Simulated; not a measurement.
Results of a calculation; reference values are marked as such.
Species: Pu III. Configuration: [Rn] 5f3 6d2 7s1 (not the ground configuration). Code: a radial shooting solver on a logarithmic mesh with Libxc functionals. Model: Dirac Kohn-Sham, BLYP, spin-unpolarised, spherical densities, point nucleus; open shells fill j = l - 1/2 first.

Radial electron density D(r) = 4 pi r^2 rho(r):

r (bohr),D(r) (e/bohr)
0.0005347,11.55
0.0007305,17.51
0.000998,26.19
0.001363,38.46
0.001863,55.06
0.002545,76.14
0.003476,100.5
0.004787,125.2
0.00654,142.7
0.008935,147.5
0.01221,139.0
0.01668,129.2
0.02278,138.2
0.03112,167.9
0.04252,182.7
0.05809,159.6
0.07936,151.0
0.1084,177.5
0.1481,149.8
0.204,111.1
0.2787,129.9
0.3807,91.02
0.5201,47.29
0.7105,38.55
0.9707,22.43
1.326,12.79
1.812,7.133
2.475,2.767
3.381,0.9029
4.619,0.1941
6.311,0.01522
8.621,0.0002706

D(r) has 4 maxima, at r = 0.00845, 0.0409, 0.114, 0.281 bohr, and minima at 0.0175, 0.0721, 0.202 bohr, inside which lie 2.08, 10.91, 30.24 electrons.

The calculation behind this needed 0.29 s on one thread (processor not recorded).
